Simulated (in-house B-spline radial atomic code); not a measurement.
Spin-orbit splittings of orbital energies (j = l + 1/2 less j = l - 1/2) and ratios of mean radii (lower j over upper j) along the 58-electron series, configuration [Kr] 4d10 4f12. Computed with a radial B-spline atomic code at the basis-set limit: Dirac-Hartree-Fock, average of the configuration, finite nuclei.

For ions that NIST doesn't list, the configuration is carried over from the isoelectronic series.

```json
{"ion": "Hs50+", "Z": "108", "splitting of 3d (eV)": "383.63", "radius ratio of 3d": "0.94656", "splitting of 4d (eV)": "110.92", "radius ratio of 4d": "0.96356", "splitting of 4p (eV)": "639.56", "radius ratio of 4p": "0.86553"}
{"ion": "Mt51+", "Z": "109", "splitting of 3d (eV)": "400.48", "radius ratio of 3d": "0.94552", "splitting of 4d (eV)": "116.43", "radius ratio of 4d": "0.96292", "splitting of 4p (eV)": "677.01", "radius ratio of 4p": "0.86225"}
{"ion": "Ds52+", "Z": "110", "splitting of 3d (eV)": "?", "radius ratio of 3d": "?", "splitting of 4d (eV)": "?", "radius ratio of 4d": "?", "splitting of 4p (eV)": "?", "radius ratio of 4p": "?"}
{"ion": "Rg53+", "Z": "111", "splitting of 3d (eV)": "435.88", "radius ratio of 3d": "0.94339", "splitting of 4d (eV)": "128.08", "radius ratio of 4d": "0.9616", "splitting of 4p (eV)": "758.26", "radius ratio of 4p": "0.85541"}
{"ion": "Cn54+", "Z": "112", "splitting of 3d (eV)": "454.46", "radius ratio of 3d": "0.94231", "splitting of 4d (eV)": "134.22", "radius ratio of 4d": "0.96093", "splitting of 4p (eV)": "802.3", "radius ratio of 4p": "0.85184"}
{"ion": "Fl56+", "Z": "114", "splitting of 3d (eV)": "?", "radius ratio of 3d": "?", "splitting of 4d (eV)": "?", "radius ratio of 4d": "?", "splitting of 4p (eV)": "?", "radius ratio of 4p": "?"}
{"ion": "Mc57+", "Z": "115", "splitting of 3d (eV)": "513.91", "radius ratio of 3d": "0.939", "splitting of 4d (eV)": "154.02", "radius ratio of 4d": "0.95887", "splitting of 4p (eV)": "949.79", "radius ratio of 4p": "0.84049"}
{"ion": "Lv58+", "Z": "116", "splitting of 3d (eV)": "535", "radius ratio of 3d": "0.93787", "splitting of 4d (eV)": "161.09", "radius ratio of 4d": "0.95817", "splitting of 4p (eV)": "1004.59", "radius ratio of 4p": "0.83648"}
{"ion": "Ts59+", "Z": "117", "splitting of 3d (eV)": "?", "radius ratio of 3d": "?", "splitting of 4d (eV)": "?", "radius ratio of 4d": "?", "splitting of 4p (eV)": "?", "radius ratio of 4p": "?"}
{"ion": "Og60+", "Z": "118", "splitting of 3d (eV)": "579.19", "radius ratio of 3d": "0.93559", "splitting of 4d (eV)": "175.97", "radius ratio of 4d": "0.95673", "splitting of 4p (eV)": "1123.87", "radius ratio of 4p": "0.82808"}
```

Question: Fill in the row of Ds52+.

Answer: splitting of 3d (eV): 417.89; radius ratio of 3d: 0.94446; splitting of 4d (eV): 122.15; radius ratio of 4d: 0.96227; splitting of 4p (eV): 716.53; radius ratio of 4p: 0.85888.

Question: Fill in the row of Fl56+.

Answer: splitting of 3d (eV): 493.47; radius ratio of 3d: 0.94011; splitting of 4d (eV): 147.19; radius ratio of 4d: 0.95957; splitting of 4p (eV): 897.89; radius ratio of 4p: 0.84439.

Question: Fill in the row of Ts59+.

Answer: splitting of 3d (eV): 556.76; radius ratio of 3d: 0.93673; splitting of 4d (eV): 168.41; radius ratio of 4d: 0.95745; splitting of 4p (eV): 1062.56; radius ratio of 4p: 0.83234.

Question: With what power of Z does the column «splitting of 4p (eV)» change over this range?

Answer: A fit of the logarithm of its size against log Z from Z = 108 to 118 has slope 6.36. An unscreened hydrogenic electron would give 4 at low Z; screening makes the apparent power larger near the neutral end, and relativity raises it again at high Z.

Time and hardware: 10 timed runs behind this needed 0.53 to 1.5 s of wall time each (median 0.76 s), on one thread (processor not recorded).
